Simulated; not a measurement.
Ra2+, 86 electrons, occupied as [Rn] (the NIST ground configuration). Calculated with a radial shooting solver on a logarithmic mesh with Libxc functionals: Dirac Kohn-Sham, HCTH/407, spin-unpolarised, spherical densities, finite nucleus; Fermi nuclear charge, rms radius 5.7211 fm.

Radial electron density D(r) = 4 pi r^2 rho(r):

```
   r/bohr * D(r) (the largest magnitude, 168, reaches the edge; | marks zero)
 0.002176 |               *
 0.002534 |                  *
  0.00295 |                     *
 0.003406 |                         *
 0.003966 |                            *
  0.00458 |                                *
 0.005332 |                                   *
 0.006207 |                                      *
 0.007168 |                                         *
 0.008345 |                                          *
 0.009638 |                                           *
  0.01122 |                                          *
  0.01306 |                                         *
  0.01508 |                                       *
  0.01756 |                                      *
  0.02028 |                                      *
  0.02361 |                                       *
  0.02749 |                                           *
  0.03174 |                                               *
  0.03695 |                                                    *
  0.04268 |                                                      *
  0.04968 |                                                     *
  0.05784 |                                                  *
   0.0668 |                                              *
  0.07776 |                                           *
  0.09053 |                                             *
   0.1046 |                                                 *
   0.1217 |                                                    *
   0.1406 |                                                  *
   0.1636 |                                           *
   0.1905 |                                  *
     0.22 |                               *
   0.2561 |                                 *
   0.2958 |                                    *
   0.3444 |                                   *
   0.4009 |                            *
    0.463 |                    *
    0.539 |              *
   0.6225 |           *
   0.7246 |          *
   0.8436 |        *
   0.9743 |      *
    1.134 |    *
     1.31 |   *
    1.525 |  *
    1.775 | *
     2.05 | *
    2.387 |*
    2.756 |*
    3.209 *
    3.736 *
    4.314 *
    5.022 *
      5.8 *
    6.753 *
```

D(r) has 4 maxima, at r = 0.00956, 0.0448, 0.125, 0.313 bohr, and minima at 0.0192, 0.0790, 0.224 bohr, inside which lie 2.04, 10.92, 30.14 electrons.

Time and hardware: the run behind this took 0.17 s on one thread of Arm Neoverse V2. The host was shared, so the time is rough.
